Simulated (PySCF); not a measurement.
# Where the electron goes

C3H2F6O.
Z-matrix (Å and degrees, GFN2-xTB geometry), rows numbered from 1:
```
O 
C   1  1.3862
C   2  1.5457  1  111.87
F   3  1.3327  2  111.81  1  -166.10
F   3  1.3441  2  108.71  1   -48.26
F   3  1.3267  2  113.82  1    71.08
C   2  1.5415  1  106.86  3   121.53
F   7  1.3373  2  111.06  1  -174.65
F   7  1.3254  2  112.82  1   -53.65
F   7  1.3322  2  110.30  1    66.94
H   1  0.9674  2  111.25  3    56.01
H   2  1.1048  1  113.11  3  -120.83
```

Computed with PySCF 2.14.0, density-fitted response routines, TDDFT wB97X-D/def2-SVPD, vertical, gas phase, core orbitals frozen in the response.

Kohn–Sham orbitals with the atoms that hold most of them (Löwdin shares over 4%, at most four atoms; ? is withheld):

| orbital | ε (eV) | atoms |
| --- | --- | --- |
| LUMO+2 | 3.07 | F5 18%, F4 14%, O1 14%, F10 12% |
| LUMO+1 | 2.59 | H12 16%, F8 13%, F4 12%, C2 9% |
| LUMO | ? | ? |
| HOMO | -11.61 | ? |
| HOMO-1 | -12.84 | O1 30%, C2 18%, C7 10%, F10 8% |
| HOMO-2 | -14.24 | F10 32%, F9 32%, F8 30% |
| HOMO-3 | -14.31 | O1 32%, F10 18%, F5 13%, C2 11% |

Question: Give the leading atoms of the LUMO.

Answer: O1 (bonded to C and H) 32%; H11 (bonded to O) 17%; C2 (bonded to 2 C, O and H) 12%; F5 (bonded to C) 10%.

Question: Give the leading atoms of the HOMO.

Answer: O1 (bonded to C and H) 63%; C2 (bonded to 2 C, O and H) 13%; H12 (bonded to C) 6%; C3 (bonded to C and 3 F) 6%. By element: oxygen 63%, carbon 19% or more, hydrogen 6% or more.

Question: What is the LUMO energy, and the HOMO–LUMO gap?

Answer: ε(LUMO) = 1.66 eV; the gap is 13.27 eV (0.4878 hartree).

Question: The HOMO–LUMO gap is 13.27 eV. Where does the response calculation put the lowest singlet, and from which orbitals?

Answer: S1 is at 8.25 eV (f = 0.0056), 5.03 eV below the gap, made of HOMO→LUMO (91%). Without the coupling terms of the response equations the lowest excitation would equal the gap.

Question: Give energy, strength and leading configuration of S1 and S3, and follow the Löwdin shares of the leading atoms from the occupied to the empty orbital.

Answer: 
- S1 (8.25 eV, f 0.0056), HOMO→LUMO (91%): O1 63% → 32%, C2 13% → 12%, H11 at most 7% → 17%
- S3 (9.85 eV, f 0.0031), HOMO-1→LUMO (84%): O1 30% → 32%, C2 18% → 12%, H11 at most 8% → 17%

Löwdin shares depend on the basis, the more so with diffuse functions.

Hardware: an Arm Neoverse V1 with one thread, on a shared host. Cost: 80 s.

One conformer stands for the species.
